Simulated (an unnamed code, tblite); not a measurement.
Removing an electron: Mn(bpy)Cl2 (C10H8Cl2MnN2). Total charge 0; sextet. Geometry: PBE-D4/def2-SVP. The unnamed code, gas phase; energy differences of separate SCF runs; the oxidised species was run as a quintet alone.

```xyz
23

Mn    2.104   -1.259   -0.567
N     0.341   -1.353    0.679
C     0.003   -2.459    1.373
C    -1.248   -2.610    1.976
C    -2.199   -1.585    1.819
C    -1.865   -0.456    1.066
C    -0.576   -0.361    0.505
C    -0.117    0.776   -0.317
C    -0.762    2.028   -0.357
C    -0.234    3.042   -1.163
C     0.942    2.793   -1.893
C     1.541    1.535   -1.789
N     1.012    0.543   -1.044
H     0.771   -3.249    1.410
H    -1.475   -3.519    2.550
H    -3.200   -1.677    2.265
H    -2.605    0.337    0.893
H    -1.654    2.212    0.256
H    -0.724    4.026   -1.207
H     1.396    3.566   -2.530
H     2.493    1.296   -2.290
Cl    1.961   -3.376   -1.305
Cl    4.096   -0.250   -0.329
```

The xTB rows come from tblite. Single mean-field runs in def2-TZVP are fitted with def2-universal-jkfit. The order of the spin states hangs on the level: the quartet lies 0.19 eV below the sextet at LDA (SPW92)/def2-TZVP, but 0.17 eV above it at PBE-D4/def2-TZVP. The quartet is doubtful at LDA (SPW92)/def2-TZVP (⟨S²⟩ 4.14, where a pure state has 3.75). The quartet is doubtful at PBE-D4/def2-TZVP (⟨S²⟩ 4.15, where a pure state has 3.75).

```tsv
level	−HOMO (eV)	vertical IE (eV)	−LUMO (eV)	HOMO–LUMO gap (eV)	remarks
GFN1-xTB	–	12.16	–	–	–
GFN2-xTB	–	11.01	–	–	–
LDA (SPW92)/def2-TZVP	4.63	7.06	3.92	0.71	–
PBE-D4/def2-TZVP	4.47	6.93	3.66	0.80	–
r2SCAN-D4/def2-TZVP	4.81	7.27	3.63	1.18	spin-contaminated (⟨S²⟩ 6.16) (+1 quintet)
PBE0-D4/def2-TZVP	6.00	7.65	3.01	3.00	spin-contaminated (⟨S²⟩ 6.21) (+1 quintet)
ωB97M-V/def2-TZVP	8.21	7.86	1.10	7.11	spin-contaminated (⟨S²⟩ 6.17) (+1 quintet)
```

Relaxing the oxidised species (PBE-D4/def2-SVP) changes its energy by -0.64 eV at PBE-D4/def2-TZVP, so the adiabatic ionisation energy to this nearest minimum is 6.29 eV. At PBE0-D4/def2-TZVP it is 6.96 eV.  Run but left out: HF/def2-TZVP (sextet: ⟨S²⟩ 9.42, where a pure state has 8.75).  HOMO and LUMO are the levels of the spin that leaves or enters (xTB has no such levels and no spin-polarisation term). Other spin states of the ions may lie lower, which would lower the ionisation energy or raise the affinity. Raw xTB energy differences between charge states are shifted by several eV; the methods need an empirical correction for them.

Time and hardware: 15 timed runs behind this (inputs of 23 atoms), on AMD EPYC 7R13, plus one NVIDIA H100 GPU for 11 of the runs. Among them: PBE-D4/def2-TZVP single point in the unnamed code (3 runs), 4.3 to 7 s each on one NVIDIA H100 GPU, with 2 threads; PBE0-D4/def2-TZVP single point in the unnamed code (2 runs), 7 to 8.5 s each on one NVIDIA H100 GPU, with 2 threads; r2SCAN-D4/def2-TZVP single point in the unnamed code (2 runs), 8.5 to 11 s each on one NVIDIA H100 GPU, with 2 threads; wB97M-V/def2-TZVP single point in the unnamed code (2 runs), 11 to 13 s each on one NVIDIA H100 GPU, with 2 threads. The hosts and some GPUs were shared with other jobs. The unnamed code was a development build.
